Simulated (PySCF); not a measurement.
H5InO2, singlet, geometry from GFN2-xTB (such geometries of metal compounds can be far from the true shape) (all electrons, no relativity); PySCF with CASSCF(2,2)/STO-3G.

PySCF was given this input:
```python
from pyscf import gto, scf, mcscf
import numpy

mol = gto.Mole()
mol.atom = '''
    In    0.367177   -0.215866   -0.154584
    H     0.918216   -1.537301    0.727341
    H     1.351252    0.825639   -1.046041
    O    -1.572834   -0.176382   -0.588489
    H    -1.935989   -0.729504   -1.274643
    O    -0.488803    1.289382    1.447256
    H    -1.336673    0.912205    1.162711
    H    -0.495357    2.202391    1.135126
'''
mol.basis = 'sto-3g'
mol.charge = 0
mol.spin = 0
mol.verbose = 4
mol.build()

mf = scf.RHF(mol)
mf.kernel()
mc = mcscf.CASSCF(mf, 2, 2)
mc.fix_spin_(ss=0.0)
mc.kernel()
occ = numpy.linalg.eigvalsh(mc.fcisolver.make_rdm1(mc.ci, mc.ncas, mc.nelecas))[::-1]
ss = mc.fcisolver.spin_square(mc.ci, mc.ncas, mc.nelecas)[0]
print('natural occupations', occ.round(4), ' <S^2>', round(ss, 4))
```

### Question
Write the output that PySCF gives for this input, abridged.

### Answer

```
PySCF version 2.14.0

[INPUT] verbose = 4
[INPUT] num. atoms = 8
[INPUT] num. electrons = 70
[INPUT] charge = 0
[INPUT] spin (= nelec alpha-beta = 2S) = 0
[INPUT] symmetry False subgroup None
[INPUT] Mole.unit = angstrom
[INPUT] Symbol           X                Y                Z      unit          X                Y                Z       unit  Magmom
[...]
nuclear repulsion = 289.887744837267
number of shells = 22
number of NR pGTOs = 126
number of NR cGTOs = 42
basis = sto-3g
ecp = {}

******** <class 'pyscf.scf.hf.RHF'> ********
method = RHF
initial guess = minao
damping factor = 0
level_shift factor = 0
DIIS = <class 'pyscf.scf.diis.CDIIS'>
diis_start_cycle = 1
diis_space = 8
diis_damp = 0
SCF conv_tol = 1e-09
SCF conv_tol_grad = None
SCF max_cycles = 50
direct_scf = True
direct_scf_tol = 1e-13
Set gradient conv threshold to 3.16228e-05
Initial guess from minao.
init E= -5817.84580666542
[...]
cycle= 1 E= -5833.30318895279  delta_E= -15.5  |g|= 0.605  |ddm|= 3.06
[...]
cycle= 2 E= -5833.44524208507  delta_E= -0.142  |g|= 0.132  |ddm|= 1.06
[...]
cycle= 3 E= -5833.45334273591  delta_E= -0.0081  |g|= 0.0344  |ddm|= 0.256
[...]
cycle= 4 E= -5833.45401715243  delta_E= -0.000674  |g|= 0.00655  |ddm|= 0.0714
[...]
cycle= 5 E= -5833.4540481971  delta_E= -3.1e-05  |g|= 0.0012  |ddm|= 0.0175
[...]
cycle= 6 E= -5833.45404935018  delta_E= -1.15e-06  |g|= 0.000387  |ddm|= 0.00322
[...]
cycle= 7 E= -5833.4540494615  delta_E= -1.11e-07  |g|= 5.94e-05  |ddm|= 0.00118
[...]
cycle= 8 E= -5833.45404946469  delta_E= -3.19e-09  |g|= 1.23e-05  |ddm|= 0.000195
[...]
cycle= 9 E= -5833.45404946483  delta_E= -1.36e-10  |g|= 1.99e-06  |ddm|= 4.55e-05
[...]
Extra cycle  E= -5833.45404946485  delta_E= -1.46e-11  |g|= 9e-07  |ddm|= 4.86e-06
converged SCF energy = -5833.45404946485

******** <class 'pyscf.mcscf.mc1step.CASSCF'> ********
CAS (1e+1e, 2o), ncore = 34, nvir = 6
max_cycle_macro = 50
max_cycle_micro = 4
conv_tol = 1e-07
conv_tol_grad = None
orbital rotation max_stepsize = 0.02
orbital rotation threshold for CI restart = 0.01
augmented hessian ah_max_cycle = 30
augmented hessian ah_conv_tol = 1e-12
augmented hessian ah_linear dependence = 1e-14
augmented hessian ah_level shift = 1e-08
augmented hessian ah_start_tol = 2.5
augmented hessian ah_start_cycle = 3
augmented hessian ah_grad_trust_region = 3
kf_trust_region = 3
kf_interval = 4
ci_response_space = 4
ci_grad_trust_region = 3
with_dep4 0
natorb = False
canonicalization = True
sorting_mo_energy = False
ao2mo_level = 2
internal_rotation = False
******** <class 'pyscf.fci.addons.SpinPenaltyFCISolver'> ********
max. cycles = 50
conv_tol = 1e-08
davidson only = True
linear dependence = 1e-12
level shift = 0.001
max iter space = 12
nroots = 1
pspace_size = 400
spin = None
CASCI E = -5833.45406573808  S^2 = 0.0000000
Set conv_tol_grad to 0.000316228
macro iter   1 (  6 JK    1 micro), CASSCF E = -5833.45407188725  dE = -6.14917190e-06  S^2 = 0.0000000
               |grad[o]|=8.18e-05  |grad[c]|=0.00109  |ddm|=5.71e-05  |maxRot[o]|=0.0639
macro iter   2 (  7 JK    2 micro), CASSCF E = -5833.45407884072  dE = -6.95347080e-06  S^2 = 0.0000000
               |grad[o]|=0.0001  |grad[c]|=0.00194  |ddm|=0.000294  |maxRot[o]|=0.0699
macro iter   3 (  6 JK    1 micro), CASSCF E = -5833.45408752645  dE = -8.68573170e-06  S^2 = 0.0000000
               |grad[o]|=0.000117  |grad[c]|=0.00123  |ddm|=0.000284  |maxRot[o]|=0.0631
macro iter   4 (  7 JK    2 micro), CASSCF E = -5833.45409849964  dE = -1.09731836e-05  S^2 = 0.0000000
               |grad[o]|=0.00014  |grad[c]|=0.00423  |ddm|=0.00112  |maxRot[o]|=0.0485
macro iter   5 (  7 JK    2 micro), CASSCF E = -5833.45413283820  dE = -3.43385573e-05  S^2 = 0.0000000
               |grad[o]|=0.000176  |grad[c]|=0.00622  |ddm|=0.00477  |maxRot[o]|=0.0697
macro iter   6 (  7 JK    2 micro), CASSCF E = -5833.45419076942  dE = -5.79312255e-05  S^2 = 0.0000000
               |grad[o]|=0.000327  |grad[c]|=0.00218  |ddm|=0.00526  |maxRot[o]|=0.0699
[...]
macro iter  20 ( 21 JK    4 micro), CASSCF E = -5833.47139665574  dE = -5.91577227e-05  S^2 = 0.0000000
               |grad[o]|=0.00658  |grad[c]|=0.0191  |ddm|=0.00557  |maxRot[o]|=0.00737
macro iter  21 ( 21 JK    4 micro), CASSCF E = -5833.47144241036  dE = -4.57546230e-05  S^2 = 0.0000000
               |grad[o]|=0.00651  |grad[c]|=0.0185  |ddm|=0.00538  |maxRot[o]|=0.00579
macro iter  22 ( 21 JK    4 micro), CASSCF E = -5833.47147758036  dE = -3.51699991e-05  S^2 = 0.0000000
               |grad[o]|=0.00645  |grad[c]|=0.0179  |ddm|=0.00522  |maxRot[o]|=0.00453
macro iter  23 ( 20 JK    4 micro), CASSCF E = -5833.47187715123  dE = -3.99570873e-04  S^2 = 0.0000000
               |grad[o]|=0.00641  |grad[c]|=0.0251  |ddm|=0.00744  |maxRot[o]|=0.0219
macro iter  24 ( 21 JK    4 micro), CASSCF E = -5833.47189790845  dE = -2.07572166e-05  S^2 = 0.0000000
               |grad[o]|=0.00584  |grad[c]|=0.0165  |ddm|=0.0045  |maxRot[o]|=0.00502
macro iter  25 ( 20 JK    4 micro), CASSCF E = -5833.47224042347  dE = -3.42515023e-04  S^2 = 0.0000000
               |grad[o]|=0.00575  |grad[c]|=0.024  |ddm|=0.00694  |maxRot[o]|= 0.02
macro iter  26 ( 21 JK    4 micro), CASSCF E = -5833.47226234638  dE = -2.19229132e-05  S^2 = 0.0000000
               |grad[o]|=0.00515  |grad[c]|=0.0156  |ddm|=0.00419  |maxRot[o]|=0.00524
macro iter  27 ( 20 JK    4 micro), CASSCF E = -5833.47254751668  dE = -2.85170298e-04  S^2 = 0.0000000
               |grad[o]|=0.00507  |grad[c]|=0.0227  |ddm|=0.00645  |maxRot[o]|= 0.02
macro iter  28 ( 21 JK    4 micro), CASSCF E = -5833.47256651063  dE = -1.89939483e-05  S^2 = 0.0000000
               |grad[o]|=0.00444  |grad[c]|=0.0146  |ddm|=0.0039  |maxRot[o]|=0.00499
macro iter  29 ( 21 JK    4 micro), CASSCF E = -5833.47258253248  dE = -1.60218542e-05  S^2 = 0.0000000
               |grad[o]|=0.00437  |grad[c]|=0.0143  |ddm|=0.00392  |maxRot[o]|=0.0036
macro iter  30 ( 20 JK    4 micro), CASSCF E = -5833.47280601618  dE = -2.23483699e-04  S^2 = 0.0000000
               |grad[o]|=0.00434  |grad[c]|=0.021  |ddm|=0.00589  |maxRot[o]|= 0.02
macro iter  31 ( 21 JK    4 micro), CASSCF E = -5833.47281746068  dE = -1.14444993e-05  S^2 = 0.0000000
               |grad[o]|=0.00369  |grad[c]|=0.0135  |ddm|=0.0036  |maxRot[o]|=0.00374
macro iter  32 ( 21 JK    4 micro), CASSCF E = -5833.47282622134  dE = -8.76066133e-06  S^2 = 0.0000000
               |grad[o]|=0.00364  |grad[c]|=0.0132  |ddm|=0.00358  |maxRot[o]|=0.0026
macro iter  33 ( 21 JK    4 micro), CASSCF E = -5833.47283252513  dE = -6.30378054e-06  S^2 = 0.0000000
               |grad[o]|=0.00362  |grad[c]|=0.013  |ddm|=0.00352  |maxRot[o]|=0.00192
macro iter  34 ( 18 JK    4 micro), CASSCF E = -5833.47300519069  dE = -1.72665561e-04  S^2 = 0.0000000
               |grad[o]|=0.00361  |grad[c]|=0.0128  |ddm|=0.00347  |maxRot[o]|= 0.02
macro iter  35 ( 11 JK    4 micro), CASSCF E = -5833.47323754965  dE = -2.32358959e-04  S^2 = 0.0000000
               |grad[o]|=0.00295  |grad[c]|=0.0072  |ddm|=0.00181  |maxRot[o]|= 0.04
macro iter  36 ( 10 JK    4 micro), CASSCF E = -5833.47331270358  dE = -7.51539301e-05  S^2 = 0.0000000
               |grad[o]|=0.00158  |grad[c]|=0.00256  |ddm|=0.000366  |maxRot[o]|=0.0294
macro iter  37 (  3 JK    1 micro), CASSCF E = -5833.47331986628  dE = -7.16270461e-06  S^2 = 0.0000000
               |grad[o]|=0.000499  |grad[c]|=0.000303  |ddm|=4.99e-05  |maxRot[o]|=0.0127
macro iter  38 (  3 JK    1 micro), CASSCF E = -5833.47331986800  dE = -1.71803549e-09  S^2 = 0.0000000
               |grad[o]|=3.91e-05  |grad[c]|=2.53e-05  |ddm|=3.43e-05  |maxRot[o]|=7.16e-05
1-step CASSCF converged in  38 macro (563 JK 120 micro) steps
CASSCF canonicalization
Density matrix diagonal elements [1.97795419 0.02204581]
CASSCF energy = -5833.47331986800
CASCI E = -5833.47331986800  E(CI) = -2.21011265750622  S^2 = 0.0000000
natural occupations [1.9781 0.0219]  <S^2> 0.0
```
